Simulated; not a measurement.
Consider the ligand exchange at the Al–N bond: `C[N](C)[Al]([SH])[Br]` + CH₃OH → `C[O][Al]([SH])[Br]` + `CNC`.

Isolated molecules relaxed with PBE0-D4/def2-TZVP; ΔE leaves out vibrations. CBS: MP2 limit from def2 TZ/QZ plus the TZ coupled-cluster correction, frozen cores. This one scheme is used for every species. DFT in def2-TZVPP. B3LYP here is the variant with VWN-RPA as its local correlation; programs differ in this. For Br outer-core shells are correlated without core-valence functions, which leaves a few kJ/mol of doubt a bond. Scalar relativity is left out up to krypton. Each species was taken in one conformer, which may not be the lowest.

CCSD(T)/CBS gives -0.42 eV.

Problem. Another level gave -0.40 eV. Which?
A. PBE-D4/def2-TZVPP
B. HF/def2-TZVPP
C. B3LYP/def2-TZVPP
D. r2SCAN-D4/def2-TZVPP

Solution. A. PBE-D4 -0.40, r2SCAN-D4 -0.46, B3LYP -0.54, HF/def2-TZVPP -0.62 eV.

Largest T1 diagnostic among the species: 0.010.

The D4 term adds +0.08 eV with B3LYP and +0.05 eV with PBE0; it sums over pairs of atoms, weighted by their polarisabilities, and B3LYP, whose exchange is more repulsive, gets the larger term. In def2-TZVPP, CCSD(T) changes the Hartree–Fock value by +0.20 eV (the triples alone add +0.03 eV) and MP2 changes it by +0.22 eV.

CCSD(T)/CBS has its own doubt, a few kJ/mol and more with outer-core shells, so smaller differences from it don't rank the levels.

Wall-clock times of runs on species here (6 to 13 atoms): PBE0-D4/def2-TZVPP single point (4 runs), 1.2 to 3.2 s each on 2 to 4 threads, plus one NVIDIA H100 GPU for one of the runs; PBE0-D4/def2-TZVP vibrational analysis (3 runs), 29 s to 2.3 min each on 2 to 4 threads. The processor was AMD EPYC 7R13 (where recorded). Some hosts and some GPUs were shared with other jobs. The program was a development build.
